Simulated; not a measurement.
Species: the plutonium ion Pu2+. Configuration: [Rn] 5f6 (the NIST ground configuration). Method: scalar-relativistic Kohn-Sham, LDA (Slater exchange, Perdew-Wang correlation), spin-polarised, spherical densities, finite nucleus; open shells are filled with parallel spins first (spin-orbit coupling, left out, can overturn this in heavy ions); Fermi nuclear charge, rms radius 5.8948 fm; computed with a radial shooting solver on a logarithmic mesh with Libxc functionals.

Normalised radial functions P(r) = r R(r), r in bohr:

r	6s up	5f up	5f down
0.0009624	0.0699	0.0000	0.0000
0.001494	0.0904	0.0000	0.0000
0.00232	0.1123	0.0000	0.0000
0.003603	0.1303	0.0000	0.0000
0.005639	0.1334	0.0000	0.0000
0.008755	0.1034	0.0001	0.0001
0.01359	0.0222	0.0004	0.0004
0.02111	-0.1045	0.0019	0.0019
0.03304	-0.1998	0.0085	0.0083
0.0513	-0.1063	0.0325	0.0318
0.07965	0.1845	0.1042	0.1019
0.1237	0.2329	0.2575	0.2519
0.1936	-0.2564	0.4336	0.4241
0.3006	-0.2377	0.3574	0.3488
0.4667	0.5123	-0.1595	-0.1579
0.7246	0.0839	-0.7593	-0.7425
1.125	-0.9461	-0.8903	-0.8682
1.761	-0.7457	-0.5981	-0.6009
2.734	-0.1794	-0.2692	-0.2969
4.246	-0.0115	-0.0730	-0.0962

6s up: eigenvalue -63.669 eV, 5 radial nodes at r = 0.0148, 0.0612, 0.157, 0.346, 0.748 bohr, <r> = 1.41 bohr, 90 % of the charge inside 2.01 bohr. 5f up: eigenvalue -16.472 eV, 1 radial node at r = 0.419 bohr, <r> = 1.37 bohr, 90 % of the charge inside 2.23 bohr. 5f down (empty): eigenvalue -13.564 eV, 1 radial node at r = 0.418 bohr, <r> = 1.43 bohr, 90 % of the charge inside 2.38 bohr.

Cost: the calculation behind this took 0.25 s on one thread (processor not recorded).
